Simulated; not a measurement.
Results of a calculation; reference values are marked as such.
Ionisation ladder of hassium, from Hs to Hs16+. Each ion is in the ground configuration listed by NIST, and IE = E(next ion) - E(this ion). Code: a radial shooting solver on a logarithmic mesh with Libxc functionals. Model: scalar-relativistic Kohn-Sham, PBEsol, spin-polarised, spherical densities, finite nucleus; open shells are filled with parallel spins first (spin-orbit coupling, left out, can overturn this in heavy ions); Fermi nuclear charge, rms radius 5.97 fm (estimated from 0.836 A^(1/3) + 0.57 fm).

| species | configuration | E (hartree) | IE, Delta-SCF (eV) | -e(HOMO) (eV) | HOMO | <r> HOMO (bohr) | IE, NIST (eV) | kind | error (eV) |
|---|---|---|---|---|---|---|---|---|---|
| Hs | [Rn] 5f14 6d6 7s2 | -42515.7204 | 8.023 | 3.927 | 6d down | 2.15 | 7.6 | semi-emp. | +0.423 |
| Hs+ | [Rn] 5f14 6d5 7s2 | -42515.4255 | 17.748 | 14.222 | 7s down | 2.67 | 18.2 | semi-emp. | -0.452 |
| Hs2+ | [Rn] 5f14 6d5 7s1 | -42514.7733 | 29.837 | 24.410 | 6d up | 1.88 | 29.3 | semi-emp. | +0.537 |
| Hs3+ | [Rn] 5f14 6d4 7s1 | -42513.6769 | 39.134 | 34.696 | 7s up | 2.35 | 37.7 | semi-emp. | +1.434 |
| Hs4+ | [Rn] 5f14 6d4 | -42512.2387 | 51.636 | 45.575 | 6d up | 1.75 | 51.2 | semi-emp. | +0.436 |
| Hs5+ | [Rn] 5f14 6d3 | -42510.3411 | 64.180 | 57.847 | 6d up | 1.69 | 64.0 | semi-emp. | +0.180 |
| Hs6+ | [Rn] 5f14 6d2 | -42507.9826 | 77.213 | 70.661 | 6d up | 1.64 | 78.1 | semi-emp. | -0.887 |
| Hs7+ | [Rn] 5f14 6d1 | -42505.1450 | 90.645 | 83.918 | 6d up | 1.59 | 91.7 | semi-emp. | -1.055 |
| Hs8+ | [Rn] 5f14 | -42501.8139 | 159.97 | 148.06 | 5f | 0.787 | 160 | theory | +0.1 |
| Hs9+ | [Rn] 5f13 | -42495.9350 | 184.29 | 168.08 | 6p down | 1.20 | 174 | theory | +10.4 |
| Hs10+ | [Rn] 5f12 | -42489.1625 | 209.38 | 188.43 | 6p down | 1.18 | 206 | theory | +3.3 |
| Hs11+ | [Rn] 5f11 | -42481.4680 | 235.19 | 209.33 | 6p down | 1.16 | 227 | theory | +8.2 |
| Hs12+ | [Rn] 5f10 | -42472.8248 | 261.69 | 230.76 | 6p down | 1.14 | 258 | theory | +3.7 |
| Hs13+ | [Rn] 5f9 | -42463.2078 | 288.84 | 252.70 | 6p down | 1.12 | 285 | theory | +3.8 |
| Hs14+ | [Rn] 5f8 | -42452.5930 | 316.61 | 275.12 | 6p down | 1.10 | 314 | theory | +2.6 |
| Hs15+ | [Rn] 5f7 | -42440.9577 | 351.89 | 298.02 | 6p down | 1.08 | 351 | theory | +0.9 |
| Hs16+ | [Rn] 5f6 | -42428.0259 | 381.33 | 321.93 | 6p down | 1.07 | 371 | theory | +10.3 |

Reference values: NIST Atomic Spectra Database (exp. = measured, semi-emp. = semi-empirical, theory = theoretical value adopted there). The ionisation energy per charge of the ion left behind rises most, in proportion, at Hs8+ ([Rn] 5f14), from 11.331 to 17.775 eV. Against the entries that are not theoretical the mean signed error is +0.9 % and the largest +5.6 %. Open shells are spherical and high-spin; term and fine-structure splittings are not resolved. Spin-orbit splitting is averaged out at the scalar-relativistic level.

Timing: 18 timed runs behind this took 0.31 to 0.42 s of wall time each (median 0.35 s), on one thread (processor not recorded).
